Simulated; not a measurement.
Polarisability of the nitrogen ion N+, [He] 2s2 2p2, at imaginary frequency. Calculated with a radial shooting solver on a logarithmic mesh with Libxc functionals: scalar-relativistic Kohn-Sham, LB94 model potential, spin-polarised, spherical densities, finite nucleus; open shells are filled with parallel spins first; Fermi nuclear charge, rms radius 2.5582 fm. Response by self-consistent Sternheimer equations with the Hartree and adiabatic LDA kernel, the relativistic mass of each level held fixed and spin-orbit coupling left out.

w (hartree)  alpha1(iw) (bohr^3)
0.00266                    3.827
0.0143                     3.825
0.0360                     3.813
0.0697                     3.776
0.118                      3.687
0.186                      3.507
0.280                      3.198
0.413                      2.747
0.605                      2.185
0.892                      1.580
1.35                       1.011
2.12                      0.5516
3.59                      0.2427
6.94                     0.07825
17.5                     0.01506

Static values: alpha1 = 3.827 bohr^3 (0.5671 angstrom^3; uncoupled 5.548). C6 = 8.067, triple-dipole C9 = 21.79 atomic units. One-pole (London) frequency 4 C6 / (3 alpha1^2) = 0.734 hartree, against 1.052 for minus the highest occupied eigenvalue.

Run time: the run behind this took 0.23 s of wall time on one thread (processor not recorded).
